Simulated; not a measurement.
Harmonic frequencies (cm⁻¹) at PBE0-D4/def2-TZVP from the program: 226, 482, 484, 682, 737, 1547, 1814, 3592, 3708.

Q: Which molecule is it?
A. `[F][Ge]([SH])[Cl]`•
B. `N#[C][GeH][F]`•
C. `[NH2][GaH]`•
D. `N#[C][GeH2]`•

A: C.

Wall-clock times of runs on species here: PBE0-D4/def2-TZVP vibrational analysis (4 runs), 37 s to 1.9 min each. They ran on 2 threads of AMD EPYC 7R13 (where recorded). Some shared hosts; development build.
